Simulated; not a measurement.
Task: All-electron atom: No61+ in [Kr] 4d5 (the NIST ground configuration). All-electron calculation, scalar-relativistic Kohn-Sham, PBE, spin-polarised, spherical densities, finite nucleus; open shells are filled with parallel spins first (spin-orbit coupling, left out, can overturn this in heavy ions); Fermi nuclear charge, rms radius 5.9 fm (estimated from 0.836 A^(1/3) + 0.57 fm). Program: a radial shooting solver on a logarithmic mesh with Libxc functionals. Some entries of the table are withheld. Estimate them.

| orbital | occ. | eigenvalue (eV) | <r> (bohr) | <r^2> (bohr^2) |
|---|---|---|---|---|
| 1s up | 1 | -153476.4 | 0.01161 | 0.0001927 |
| 1s down | 1 | -153476.2 | 0.01161 | 0.0001927 |
| 2s up | 1 | -32746.84 | 0.04868 | 0.002835 |
| 2s down | 1 | -32738.33 | 0.04867 | 0.002834 |
| 2p up | 3 | -26790.32 | 0.04688 | 0.002702 |
| 2p down | 3 | -26782.65 | 0.04688 | 0.002701 |
| 3s up | 1 | -11039.03 | 0.1249 | 0.01788 |
| 3s down | 1 | -11034.60 | 0.1249 | 0.01787 |
| 3p up | 3 | -9407.785 | 0.1310 | 0.01992 |
| 3p down | 3 | -9402.878 | 0.1309 | 0.01989 |
| 3d up | 5 | -8248.330 | 0.1195 | 0.01660 |
| 3d down | 5 | -8240.847 | 0.1195 | 0.01659 |
| 4s up | 1 | (1) | 0.2519 | 0.07145 |
| 4s down | 1 | (2) | 0.2519 | 0.07148 |
| 4p up | 3 | -4526.103 | 0.2685 | 0.08171 |
| 4p down | 3 | -4505.165 | 0.2687 | 0.08184 |
| 4d up | 5 | -4065.521 | 0.2672 | 0.08170 |
| 4d down | 0 | -4044.481 | 0.2674 | 0.08186 |

Result: 
(1) 4s up eigenvalue (eV): -5116.648
(2) 4s down eigenvalue (eV): -5095.318

Timing: the run behind this took 0.19 s (wall time) on one thread (processor not recorded).
